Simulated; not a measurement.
At79+, 6 electrons, occupied as [He] 2s2 2p2. All-electron calculation, scalar-relativistic Kohn-Sham, SCAN, spin-polarised, spherical densities, finite nucleus; open shells are filled with parallel spins first (spin-orbit coupling, left out, can overturn this in heavy ions); meta-GGA in the generalised Kohn-Sham scheme; Fermi nuclear charge, rms radius 5.5391 fm. Program: a radial shooting solver on a logarithmic mesh with Libxc functionals.

Normalised radial functions P(r) = r R(r), r in bohr:

```
   r/bohr * 1s down, o 2p up (the largest magnitude, 7.13, reaches the edge; | marks zero, & curves that meet)
0.0005925 o            *
0.0006522 o             *
0.0007122 o              *
 0.000784 o               *
 0.000863 o                *
0.0009424 o                 *
 0.001037 o                   *
 0.001142 o                    *
 0.001247 o                     *
 0.001373 o                       *
 0.001511 o                         *
 0.001663 |o                         *
 0.001816 |o                           *
 0.001999 |o                             *
   0.0022 |o                              *
 0.002403 |o                                *
 0.002645 |o                                  *
 0.002911 |o                                    *
 0.003179 | o                                     *
   0.0035 | o                                       *
 0.003852 | o                                         *
 0.004207 | o                                          *
  0.00463 |  o                                           *
 0.005097 |  o                                             *
 0.005566 |   o                                             *
 0.006127 |   o                                               *
 0.006744 |    o                                               *
 0.007364 |     o                                               *
 0.008106 |      o                                               *
 0.008923 |      o                                               *
 0.009744 |       o                                              *
  0.01073 |         o                                            *
  0.01181 |          o                                          *
    0.013 |           o                                       *
  0.01419 |             o                                    *
  0.01562 |               o                               *
   0.0172 |                o                            *
  0.01878 |                  o                       *
  0.02067 |                    o                 *
  0.02275 |                      o            *
  0.02484 |                        o      *
  0.02735 |                         o *
   0.0301 |                       *   o
  0.03287 |                   *        o
  0.03618 |                *            o
  0.03983 |            *                 o
  0.04349 |         *                     o
  0.04788 |       *                      o
   0.0527 |     *                        o
  0.05755 |   *                        o
  0.06335 |  *                        o
  0.06973 | *                      o
  0.07614 |*                     o
  0.08382 |*                  o
  0.09226 *                o
   0.1016 *             o
   0.1109 *          o
   0.1221 *       o
   0.1344 *     o
   0.1467 *   o
   0.1615 *  o
   0.1778 * o
   0.1942 *o
   0.2137 *o
```

1s down: eigenvalue -105547 eV, 0 radial nodes, <r> = 0.0152 bohr, 90 % of the charge inside 0.0280 bohr. 2p up: eigenvalue -23478 eV, 0 radial nodes, <r> = 0.0565 bohr, 90 % of the charge inside 0.0916 bohr.

Timing: the calculation behind this took 0.09 s on one thread (processor not recorded).
